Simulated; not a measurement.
Db4+, configuration [Rn] 5f14 6d1. Calculated with a radial shooting solver on a logarithmic mesh with Libxc functionals: scalar-relativistic Kohn-Sham, PBE, spin-unpolarised, spherical densities, point nucleus.

Local quantities along the radius. ELF = 1/(1 + alpha^2) is the electron localisation function; alpha = (tau - tau_W)/tau_unif compares the Pauli kinetic energy density with that of the uniform gas; -r V(r) is the screened charge that the Kohn-Sham potential presents (atomic units). tau is taken from the large components.

r (bohr),ELF,alpha,-r V(r)
0.001182,1.000,0.02079,104.1
0.001376,0.999,0.02361,103.9
0.001602,0.999,0.02715,103.7
0.001865,0.999,0.03167,103.5
0.002154,0.999,0.03717,103.3
0.002507,0.998,0.04481,103.0
0.002919,0.997,0.05514,102.7
0.003398,0.995,0.06944,102.3
0.003956,0.992,0.08973,101.8
0.004605,0.986,0.1193,101.3
0.005318,0.975,0.1606,100.8
0.006191,0.951,0.2265,100.2
0.007208,0.903,0.3281,99.43
0.008391,0.810,0.4839,98.61
0.009768,0.664,0.7114,97.67
0.01137,0.498,1.004,96.62
0.01324,0.377,1.287,95.44
0.01529,0.333,1.414,94.18
0.0178,0.367,1.312,92.71
0.02072,0.473,1.054,91.08
0.02412,0.609,0.8011,89.28
0.02808,0.712,0.6365,87.27
0.03269,0.752,0.5745,85.04
0.03776,0.726,0.6148,82.73
0.04395,0.618,0.7864,80.07
0.05117,0.455,1.095,77.17
0.05957,0.352,1.356,74.03
0.06935,0.389,1.253,70.69
0.08073,0.538,0.9269,67.16
0.09324,0.665,0.7097,63.62
0.1085,0.694,0.6644,59.67
0.1264,0.587,0.8397,55.57
0.1471,0.393,1.243,51.32
0.1713,0.335,1.409,47.01
0.1994,0.486,1.028,42.73
0.2302,0.657,0.7223,38.70
0.268,0.707,0.6432,34.54
0.312,0.606,0.8065,30.57
0.3633,0.379,1.279,26.79
0.4229,0.294,1.548,23.24
0.4923,0.465,1.073,20.00
0.5731,0.628,0.7702,16.94
0.6619,0.630,0.7665,14.28
0.7706,0.550,0.9053,11.82
0.8971,0.478,1.045,9.807
1.044,0.473,1.056,8.228
1.216,0.511,0.9777,7.040
1.415,0.528,0.9464,6.171
1.635,0.476,1.048,5.575
1.903,0.338,1.399,5.120
2.215,0.166,2.241,4.810
2.579,0.056,4.125,4.630
3.002,0.015,8.062,4.522
3.495,0.004,15.97,4.423
4.036,0.001,32.23,4.318
4.699,0.000,78.75,4.207
5.471,0.000,244.5,4.117

On this mesh the ELF has minima near r = 0.015, 0.060, 0.17, 0.42, 1.0 bohr, which separate the shells, and maxima near 0.033 (0.75), 0.11 (0.69), 0.27 (0.71), 0.66 (0.63), 1.4 (0.53).

The calculation behind this took 0.29 s (wall time) on one thread (processor not recorded).
